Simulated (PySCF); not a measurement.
C₃H₆BNO, SMILES CB(C)OC#N. Heavy atoms are numbered as in [CH3:1][B:2]([CH3:3])[O:4][C:5]#[N:6]. Hydrogens are named by the atom that carries them.

Geometry optimised at B3LYP-D3(BJ)/def2-SVP. The structure was generated by enumeration, and PubChem lists no compound with its InChIKey, so it may never have been made. The values are those of a single conformer.

The numbers are results of PBE/def2-TZVP in PySCF, not measurements.

ESP charges are fitted to the potential on shells at 1.4 to 2.0 van der Waals radii. Atomic charges (e), one atom of each kind:

| atom | ESP fit | Mulliken | meta-Löwdin | IAO | Löwdin |
|---|---|---|---|---|---|
| C1 (CH3) | -0.80 | -0.41 | -0.47 | -0.60 | -0.25 |
| B2 | 0.77 | 0.18 | 0.36 | 0.44 | … |
| O4 | -0.34 | -0.16 | -0.25 | -0.27 | … |
| C5 | 0.51 | -0.02 | 0.27 | 0.30 | -0.34 |
| N6 | -0.51 | -0.03 | -0.28 | -0.31 | 0.03 |
| H on C1 | 0.20 | 0.15 | 0.15 | 0.18 | … |

### Question
Some entries are withheld; supply them. (The exact figures need the calculation; the answer reports its results.)

### Answer

- B2, Löwdin: -0.63
- O4, Löwdin: 0.48
- H on C1, Löwdin: 0.16

### Question
Give the Mayer and Wiberg (Löwdin basis) orders of the bonds. (An estimate is asked for; the answer gives what the named calculation found.)

### Answer

```
bond   Mayer  Wiberg
-----  -----  ------
C1–B2   1.10    1.35
B2–C3   1.10    1.34
B2–O4   1.08    1.55
O4–C5   1.19    1.73
C5–N6   3.03    3.32
```
